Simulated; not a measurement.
The numbers below are computed, except where a source is named.
Species: the lawrencium ion Lr4+. Configuration: [Xe] 4f14 5d10 5f13 6s1.5 6p6 6d0.5 (fractional occupations, a model configuration). Code: a radial shooting solver on a logarithmic mesh with Libxc functionals. Model: Dirac Kohn-Sham, PBE, spin-unpolarised, spherical densities, point nucleus; open shells fill j = l - 1/2 first.

X-ray form factor f0, the Fourier transform of the density (f0(0) = 99):

| sin(theta)/lambda (1/angstrom) | f0 (electrons) |
|---|---|
| 0.05 | 98.195 |
| 0.1 | 95.896 |
| 0.15 | 92.412 |
| 0.2 | 88.148 |
| 0.25 | 83.503 |
| 0.3 | 78.804 |
| 0.4 | 70.041 |
| 0.5 | 62.631 |
| 0.6 | 56.541 |
| 0.8 | 47.278 |
| 1 | 40.569 |
| 1.25 | 34.293 |
| 1.5 | 29.296 |
| 2 | 21.539 |

Timing: the calculation behind this needed 0.24 s of wall time on one thread of Arm Neoverse V2. The host was shared with other jobs.
